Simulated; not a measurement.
Results of a calculation; reference values are marked as such.
Polarisability of the californium ion Cf3+, [Rn] 5f9, at imaginary frequency. Level of theory: scalar-relativistic Kohn-Sham, LDA (Slater exchange, VWN5 correlation), spin-polarised, spherical densities, finite nucleus; open shells are filled with parallel spins first (spin-orbit coupling, left out, can overturn this in heavy ions); Fermi nuclear charge, rms radius 5.84 fm (estimated from 0.836 A^(1/3) + 0.57 fm) (a radial shooting solver on a logarithmic mesh with Libxc functionals). Response by self-consistent Sternheimer equations with the Hartree and adiabatic LDA kernel, the relativistic mass of each level held fixed and spin-orbit coupling left out.

w (hartree)  alpha1(iw) (bohr^3)
0.00266                    7.642
0.0143                     7.640
0.0360                     7.626
0.0697                     7.582
0.118                      7.476
0.186                      7.264
0.280                      6.905
0.413                      6.373
0.605                      5.649
0.892                      4.703
1.35                       3.545
2.12                       2.316
3.59                       1.244
6.94                      0.4919
17.5                      0.1123

Static values: alpha1 = 7.642 bohr^3 (1.132 angstrom^3; uncoupled 16.72). C6 = 54.52, triple-dipole C9 = 280.3 atomic units. One-pole (London) frequency 4 C6 / (3 alpha1^2) = 1.245 hartree, against 1.159 for minus the highest occupied eigenvalue.

The calculation behind this needed 1.9 s of wall time on one thread (processor not recorded).
